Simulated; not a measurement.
Results of a calculation; reference values are marked as such.
Coulomb parameter of the 5f shell of the berkelium ion Bk2+ in the model configuration [Rn] 5f7.5 7s1.5, as a second difference U = [E(n + 0.5) + E(n - 0.5) - 2 E(n)] / (0.5)^2 with all orbitals relaxed. "Bare": the charge of the atom changes with n. "Screened": the 7s shell takes up the change at fixed total charge, which measures U(5f,5f) + U(7s,7s) - 2 U(5f,7s). Level of theory: Dirac Kohn-Sham, LDA (Slater exchange, Perdew-Wang correlation), spin-unpolarised, spherical densities, finite nucleus; open shells are shared between the two j in proportion to 2j + 1; Fermi nuclear charge, rms radius 5.82 fm (estimated from 0.836 A^(1/3) + 0.57 fm) (a radial shooting solver on a logarithmic mesh with Libxc functionals).

case              configuration  E - E(n) (eV)
start          [Rn] 5f7.5 7s1.5          0.000
bare +0.5        [Rn] 5f8 7s1.5        -11.346
bare -0.5        [Rn] 5f7 7s1.5         14.943
screened +0.5      [Rn] 5f8 7s1         -3.543
screened -0.5      [Rn] 5f7 7s2          4.649

U(bare) = 14.389 eV, U(screened by 7s) = 4.425 eV.

Cost: 5 timed runs behind this took 0.28 to 0.35 s of wall time each (median 0.29 s), on one thread (processor not recorded).
